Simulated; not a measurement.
`OC[SiH2]Br`. Charge 0, multiplicity 1.

```xyz
9

O    -0.633    1.630    0.059
C     0.487    0.784   -0.115
Si    0.101   -1.010    0.311
Br   -1.687   -1.559   -0.910
H    -1.365    1.270   -0.454
H     1.267    1.146    0.563
H     0.899    0.848   -1.132
H     1.208   -1.927   -0.055
H    -0.278   -1.181    1.733
```

Q: List the harmonic frequencies (cm⁻¹, unscaled) at PBE0-D4/def2-TZVP. (Estimate.)

A: the program gave: 86, 152, 276, 365, 415, 539, 633, 669, 793, 867, 939, 1081, 1165, 1290, 1389, 1457, 2234, 2255, 3004, 3081, 3818.

Q: Is this a minimum?

A: Yes, all 21 modes are real.

Q: Give the ideal-gas thermochemistry at 298.15 K and 1 bar (rigid rotor, harmonic oscillator; point group C1, symmetry number 1).

A: Zero-point energy 158.5 kJ/mol; H(298) − E = 176.9 kJ/mol; entropy 334.7 J/(mol·K), of which translation 170.6, rotation 114.2, vibration 49.9; G(298) − E = 77.1 kJ/mol. Modes under 100 cm⁻¹ are hindered rotations or soft bends, so the harmonic entropy is rough.

Wall times of runs on this molecule (9 atoms): PBE0-D4/def2-TZVP relaxation, 24 s; PBE0-D4/def2-TZVP vibrational analysis, 97 s. They ran on 4 threads of Arm Neoverse V1 (where recorded). Some hosts were shared, so the times are rough. The program was a development build.
